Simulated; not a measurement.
The numbers below are computed, except where a source is named.
Kr+, 35 electrons, occupied as [Ar] 3d9 4s2 4p5 4d1 (not the ground configuration).

Code: a radial shooting solver on a logarithmic mesh with Libxc functionals. Model: scalar-relativistic Kohn-Sham, PBE, spin-polarised, spherical densities, finite nucleus; open shells are filled with parallel spins first; Fermi nuclear charge, rms radius 4.1884 fm.

Energy parts (eV):
| part | energy |
|---|---|
| total | -75815.436 |
| kinetic | 77554.425 |
| electron-nucleus | -181941.720 |
| Hartree | 31163.068 |
| exchange-correlation | -2591.209 |

Orbitals (lengths in bohr, moments of r in powers of bohr; r(90%) holds 90 % of the orbital's charge):
orbital,occ.,eigenvalue (eV),<r>,r(90%)
1s up,1,-14192.16,0.04149,0.0742
1s down,1,-14192.06,0.04149,0.0742
2s up,1,-1900.195,0.1835,0.284
2s down,1,-1898.957,0.1835,0.284
2p up,3,-1684.020,0.1601,0.261
2p down,3,-1683.046,0.1601,0.261
3s up,1,-295.0339,0.5256,0.780
3s down,1,-293.2183,0.5261,0.781
3p up,3,-226.0454,0.5338,0.811
3p down,3,-224.2231,0.5344,0.812
3d up,5,-112.2750,0.5387,0.875
3d down,4,-110.3270,0.5400,0.877
4s up,1,-40.6604,1.464,2.15
4s down,1,-39.1452,1.464,2.15
4p up,3,-24.9827,1.696,2.54
4p down,2,-23.4626,1.702,2.56
4d up,1,-5.9515,3.059,4.99
5s up,0,-7.3762,4.179,6.12
5p up,0,-4.8052,5.311,7.78

The highest occupied level is 4d up at -5.951 eV. The configuration is held as typed, so some empty levels lie below it. Summed over all electrons, <r^2> = 39.03 bohr^2, which gives a Langevin (diamagnetic) susceptibility term of -30.9 x 10^-6 cm^3/mol. The density falls to 0.001 e/bohr^3 at r = 4.05 bohr. Spin moment in Bohr magnetons: 3. The spin density at the nucleus is -0.955 e/bohr^3 (1s -0.233, 2s -1.795, 3s 1.286, 4s -0.213).

Timing: the run behind this took 0.18 s on one thread (processor not recorded).
